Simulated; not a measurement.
Input (RI-MP2/def2-TZVPPD): A basis named .json is the Basis Set Exchange file of that set.

Input:
```yaml
crystal:
  periodic: [false, false, false]
  atoms:
    - {symbol: Ti, position_ang: [-0.00000000, 0.00000000, -0.00000000]}
    - {symbol: F, position_ang: [-1.51471230, -0.93382908, 0.02815765]}
    - {symbol: F, position_ang: [0.01926686, 1.64401253, -0.68120082]}
    - {symbol: F, position_ang: [1.49544544, -0.71018345, 0.65304317]}
basis:
  gaussian:
    orbitals: def2-TZVPPD.json
    fitting: {mean_field: def2-universal-jkfit, correlation: def2-TZVPPD-RIFIT.json}
total_charge: 1
magnetization: {spin_polarized: false}
correlation: {method: mp2, electrons: outside_noble_gas}
```

End of the output:

```
WARN dft: RAYON_NUM_THREADS=1 ignored (pool sized by the plan → 1); use --threads N
Functional definition: HF
integrals: 0.15 GiB planned
495 factors; integrals over basis functions are off by at most 1.6e0 eV
501 factors; integrals over basis functions are off by at most 1.4e2 eV
mean field: 0.54 GiB planned
mean field evaluation 1: about -31188.1943 eV, gradient 9.7e1 eV
mean field evaluation 2: about -31159.0181 eV, gradient 1.8e2 eV
mean field evaluation 4: about -31203.4171 eV, gradient 2.1e0 eV
mean field evaluation 8: about -31203.4353 eV, gradient 1.5e-6 eV
mean field -31203.43531784 eV, -1146.7050974824 hartree, gradient 1.5e-6 eV, S^2 0.000000; 1 other end points of the search recorded, 0 dependent functions left out
12 core orbitals not correlated
reference -31203.43531784 eV, -1146.7050974824 hartree; 12, 12 occupied and 163, 163 virtual orbitals, 501 factors
second order -25.04846351 eV of doubles, -0.00000000 eV of singles
Total energy: -31228.48378135 eV, -1147.6256115379 hartree
```
